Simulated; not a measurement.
Species: Fr2+. Configuration: [Hg] 6p5. All-electron calculation, scalar-relativistic Kohn-Sham, Slater X-alpha with alpha = 0.616, spin-polarised, spherical densities, point nucleus; open shells are filled with parallel spins first (spin-orbit coupling, left out, can overturn this in heavy ions). Program: a radial shooting solver on a logarithmic mesh with Libxc functionals.

Normalised radial functions P(r) = r R(r), r in bohr:

r          5d down    6s up    6p up
0.0005768   0.0000   0.0343   0.0006
0.0007754   0.0000   0.0422   0.0010
0.001051    0.0000   0.0518   0.0016
0.001413    0.0000   0.0626   0.0026
0.0019      0.0001   0.0746   0.0042
0.002575    0.0002   0.0874   0.0068
0.003461    0.0005   0.0990   0.0108
0.004654    0.0010   0.1074   0.0172
0.006257    0.0023   0.1091   0.0268
0.00848     0.0050   0.0986   0.0414
0.0114      0.0106   0.0708   0.0613
0.01533     0.0221   0.0217   0.0863
0.02077     0.0453  -0.0488   0.1139
0.02793     0.0867  -0.1216   0.1331
0.03755     0.1554  -0.1651   0.1278
0.05089     0.2565  -0.1332   0.0760
0.06842     0.3646  -0.0050  -0.0257
0.09199     0.4205   0.1656  -0.1422
0.1237      0.3265   0.2317  -0.1849
0.1676      0.0091   0.0570  -0.0641
0.2254     -0.4055  -0.2405   0.1617
0.303      -0.6068  -0.3039   0.2637
0.4106     -0.2981   0.0631   0.0500
0.5521      0.3967   0.4585  -0.3014
0.7422      0.9980   0.3349  -0.3835
1.006       1.1024  -0.3087  -0.0058
1.352       0.7696  -0.8345   0.5191
1.818       0.3604  -0.8515   0.7892
2.445       0.1099  -0.5136   0.6803
3.313       0.0189  -0.1821   0.3706
4.455       0.0017  -0.0368   0.1270
5.989       0.0001  -0.0036   0.0244

5d down: eigenvalue -70.506 eV, 2 radial nodes at r = 0.169, 0.471 bohr, <r> = 1.04 bohr, 90 % of the charge inside 1.53 bohr. 6s up: eigenvalue -42.112 eV, 5 radial nodes at r = 0.0170, 0.0690, 0.178, 0.395, 0.882 bohr, <r> = 1.75 bohr, 90 % of the charge inside 2.49 bohr. 6p up: eigenvalue -25.306 eV, 4 radial nodes at r = 0.0641, 0.183, 0.428, 1.01 bohr, <r> = 2.18 bohr, 90 % of the charge inside 3.15 bohr.

The calculation behind this took 0.41 s of wall time on one thread (processor not recorded).
